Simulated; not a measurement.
Results at the PBE0-D4/def2-TZVP geometry: HOMO–LUMO gap (PBE/def2-TZVPP) 3.89 eV; HOMO–LUMO gap (B3LYP/def2-TZVPP) 5.37 eV; HOMO energy (ωB97M-V/def2-TZVPP) -9.93 eV.

Each molecule was computed in one conformer, which needn't be the lowest.

Question: Which molecule gave them?
A. `C=[C]([SiH3])[InH][Cl]`
B. `BC#CC`
C. `BC([SiH3])OC`
D. `F[CH2][In]([SH])[Cl]`

Answer: A. The others give `BC#CC`: 3.34, 5.06, -9.66; `F[CH2][In]([SH])[Cl]`: 4.26, 5.77, -10.05; `BC([SiH3])OC`: 3.85, 5.68, -9.35.

B3LYP here is the variant with VWN-RPA as its local correlation; programs differ in this.

Wall-clock times of runs on species here: PBE0-D4/def2-TZVP vibrational analysis (3 runs), 38 s to 2.5 min each. They ran on 2 to 4 threads of AMD EPYC 9R45 or Intel Xeon Platinum 8175M. Shared hosts; development build.
